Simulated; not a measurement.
Consider the ligand exchange at a B–C bond: `BCBC` + `OBF` → `BOBF` + `CBC`.

Gas-phase electronic energies from the program, PBE0-D4/def2-TZVP geometries. CCSD(T)/CBS is the MP2 limit (def2-TZVPP, def2-QZVPP) plus CCSD(T) − MP2 in def2-TZVPP, frozen cores. This one scheme is used for every species. Functionals use def2-TZVPP. B3LYP here is the variant with VWN-RPA as its local correlation; programs differ in this. One conformer a species, not always the lowest.

CCSD(T)/CBS gives -23.0 kcal/mol.

(1) Another level gave -22.6 kcal/mol. Which?
A. PBE-QIDH/def2-TZVPP
B. revPBE/def2-TZVPP
C. B3LYP-D4/def2-TZVPP
D. HF/def2-TZVPP

Largest T1 diagnostic among the species: 0.013.

Answers

(1) A. PBE-QIDH -22.6, HF/def2-TZVPP -27.8, B3LYP-D4 -23.7, revPBE -21.2 kcal/mol.

From PBE to PBE0 (25 % exact exchange), in def2-TZVPP and without D4, ΔE moves by −0.9 kcal/mol. The D4 term adds +0.8 kcal/mol with B3LYP and +0.4 kcal/mol with PBE0; it sums over pairs of atoms, weighted by their polarisabilities, and B3LYP, whose exchange is more repulsive, gets the larger term.

CCSD(T)/CBS has its own doubt, a few kJ/mol and more with outer-core shells, so smaller differences from it don't rank the levels.

Wall-clock times of runs on species here (5 to 12 atoms): PBE0-D4/def2-TZVPP single point (4 runs), 1.6 to 4 s each; PBE0-D4/def2-TZVP relaxation (4 runs), 13 to 87 s each; CCSD(T)/def2-TZVPP single point (4 runs), 9.5 s to 8.6 min each; CCSD(T)/def2-QZVPP single point, 80 s. They ran on 2 threads of Arm Neoverse V1 (where recorded). Some hosts were shared, and the program was a development build.
